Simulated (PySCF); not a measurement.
Job file and geometry (Å, from GFN2-xTB) of an NMR shielding run on SMILES F[C@@H]1[GeH2][C@@H](F)[GeH]1[Cl], C2H5ClF2Ge2, GIAO PBE0/pcSseg-1 NMR shielding, non-relativistic, gas phase (PySCF 2.14.0, density-fitted response routines); density fitting, a coarse starting grid and PySCF grid level 2 are the driver's defaults:

```
$ OMP_NUM_THREADS=1 python probes_run.py task.json out

{"job": {"kind": "nmr", "xc": "PBE0", "basis": "pcSseg-1"}, "charge": 0, "multiplicity": 1}
F     -0.655649    -1.786722    -1.500379
C     -0.190054    -1.374203    -0.257522
Ge    -1.380500     0.061258     0.502587
C      0.065824     1.408075     0.111298
F      0.490022     2.063701     1.251970
Ge     1.354022    -0.065856    -0.488860
Cl     2.914864    -0.399682     0.864739
H     -0.025673    -2.279839     0.327324
H     -1.641155    -0.048533     1.978284
H     -2.667667     0.235307    -0.260695
H     -0.151978     2.180617    -0.627610
H      1.889141     0.005193    -1.927164
```

Question: What does the program print?

Answer: 
```
coarse grid: 54472 points
cycle   1  E = -4891.5056759432  dE = -6.410e-01  |g| = 1.342e+00  |ddm| = 3.502e+00
cycle   2  E = -4891.3647655519  dE =  1.409e-01  |g| = 1.593e+00  |ddm| = 1.639e+00
cycle   3  E = -4891.6484166097  dE = -2.837e-01  |g| = 2.222e-01  |ddm| = 1.129e+00
cycle   4  E = -4891.6554478690  dE = -7.031e-03  |g| = 8.431e-02  |ddm| = 1.575e-01
cycle   5  E = -4891.6563435061  dE = -8.956e-04  |g| = 1.267e-02  |ddm| = 4.919e-02
cycle   6  E = -4891.6563782770  dE = -3.477e-05  |g| = 3.690e-03  |ddm| = 1.565e-02
cycle   7  E = -4891.6563814112  dE = -3.134e-06  |g| = 9.925e-04  |ddm| = 4.145e-03
final grid: 110312 points
cycle   8  E = -4891.6563886524  dE =  4.672e-08  |g| = 1.188e-03  |ddm| = 2.214e-03
cycle   9  E = -4891.6563883918  dE =  2.606e-07  |g| = 1.597e-03  |ddm| = 2.583e-03
cycle  10  E = -4891.6563889517  dE = -5.599e-07  |g| = 1.771e-04  |ddm| = 1.483e-03
cycle  11  E = -4891.6563889565  dE = -4.783e-09  |g| = 2.496e-05  |ddm| = 1.075e-04
cycle  12  E = -4891.6563889566  dE = -9.459e-11  |g| = 3.182e-06  |ddm| = 1.921e-05
converged SCF energy = -4891.6563889566

GIAO shielding tensors (ppm)
atom      isotropic    diamagn.    paramagn.     s11        s22        s33       span
  0 F      438.465     473.276     -34.811    360.666    470.364    484.366    123.701
  1 C       76.334     248.859    -172.526     32.196     72.404    124.401     92.205
  2 Ge    1440.280    2754.445   -1314.165   1322.740   1434.103   1563.997    241.257
  3 C       80.518     247.846    -167.328     30.648     79.991    130.916    100.268
  4 F      434.834     472.166     -37.333    347.890    472.834    483.777    135.887
  5 Ge    1285.151    2754.230   -1469.078   1209.427   1305.406   1340.620    131.193
  6 Cl     987.909    1148.010    -160.101    910.534    988.958   1064.236    153.703
  7 H       25.160      29.270      -4.110     23.329     25.029     27.122      3.793
  8 H       26.635      28.232      -1.597     21.137     21.395     37.374     16.238
  9 H       26.619      28.104      -1.485     20.696     21.309     37.851     17.155
 10 H       25.012      29.205      -4.193     23.213     25.326     26.497      3.284
 11 H       25.104      26.803      -1.699     18.546     20.468     36.299     17.753
```

Relativistic effects, spin–orbit coupling among them, are left out; they matter for Ge and for the light atoms bonded to it.

Size and cost of the density-fitted run: 199 basis functions, 61 s wall time on 1 thread of an Arm Neoverse N1, shared host; peak memory 0.89 GiB.
